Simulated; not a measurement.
Z-matrix (Å, degrees):
```
C
C 1 1.492
H 1 1.094 2 109.2
H 1 1.092 2 111.2 3 121.9
H 1 1.094 2 109.1 3 -116.2
O 2 1.219 1 122.4 3 -122.0
Ga 2 1.995 1 136.1 3 58.0
H 7 1.565 2 117.7 1 -97.1
H 7 1.565 2 117.7 1 96.7
```

Total charge 0; spin multiplicity 1.

Q: List the CAM-B3LYP/def2-TZVPP orbital energies in eV (the Gaussian-basis code of the program). (An estimate is asked.)

A: The calculation gave: Occupied: -10139.71, -1251.37, -1108.68, -1108.56, -1108.56, -522.78, -281.22, -279.10, -151.66, -105.19, -104.86, -104.85, -31.03, -24.96, -24.83, -24.80, -24.66, -24.66, -22.73, -17.04, -15.32, -14.20, -14.03, -13.35, -12.04, -11.69, -10.06, -7.96. Lowest empty: -0.56, 0.36, 1.82, 2.10, 2.68, 3.04, 4.08, 4.65.
